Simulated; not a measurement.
Several starts with the same atoms were relaxed. GeF3(OH). Multiplicity 1 throughout.

Calculation: B3LYP (VWN5)-D3(BJ)/def2-TZVP, restricted.

```csv
,start,first stationary point,final structure,point group,ΔE (kcal/mol)
A,"seesaw, trans F/F",minimum,"same bonds, tetrahedral",Cs,0.0
B,"trigonal monopyramidal, O at the apex",minimum,"same bonds, tetrahedral",Cs,0.0
C,"square planar, trans F/F, F/O","first-order saddle (Cs; tetrahedral; against the end: another conformation, F–Ge–O–H torsions 0/121° against 60/180°)","same bonds, tetrahedral",Cs,0.0
D,"seesaw, trans F/O",minimum,"same bonds, tetrahedral",Cs,0.0
E,square pyramidal with the centre at the apex,"first-order saddle (Cs; tetrahedral; against the end: another conformation, F–Ge–O–H torsions 0/121° against 60/180°)","same bonds, tetrahedral",Cs,0.0
```

A symmetric start tends to keep its symmetry and may stop on a saddle point; such points were followed down their imaginary modes. ΔE is the electronic energy of the final structure above the lowest one found. Bonds are judged by distance (1.2 times the sum of covalent radii, 1.32 for bridging hydrogen, 1.5 where pieces are held stiffly; atoms across a flat four-ring of two O, N, S or halogen bridges, and doubly bridged s-block atoms, are not joined). A few starts can't show that the lowest structure is among them.
